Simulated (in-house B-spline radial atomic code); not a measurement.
The outermost shell (largest non-relativistic mean radius) with and without relativity; Dirac values are averaged over j. Computed with a radial B-spline atomic code at the basis-set limit: non-relativistic Hartree-Fock and Dirac-Hartree-Fock, averages of the configuration (point nuclei without relativity, finite nuclei with it).

| ion | configuration | outermost shell | radius non-relativistic (bohr) | radius Dirac (bohr) | radius change (%) | level non-relativistic (eV) | level Dirac (eV) | spin-orbit splitting (eV) |
| --- | --- | --- | --- | --- | --- | --- | --- | --- |
| Mn2+ | [Ar] 3d5 | 3d | 1.1216 | 1.1268 | 0.46312 | -32.906 | -32.683 | 0.12193 |
| Tc2+ | [Kr] 4d5 | 4d | 1.5912 | 1.6069 | 0.9821 | -28.663 | -28.229 | 0.29703 |
| Re2+ | [Xe] 4f14 5d5 | 5d | 1.7325 | 1.7672 | 2.0015 | -27.530 | -26.521 | 0.90843 |
| Bh2+ | [Rn] 5f14 6d4 7s1 | 7s | 3.2766 | 2.6455 | -19.261 | -19.782 | -25.539 | - |

Timing: 8 timed runs behind this took 0.08 to 1.9 s of wall time each (median 0.75 s), on one thread (processor not recorded).
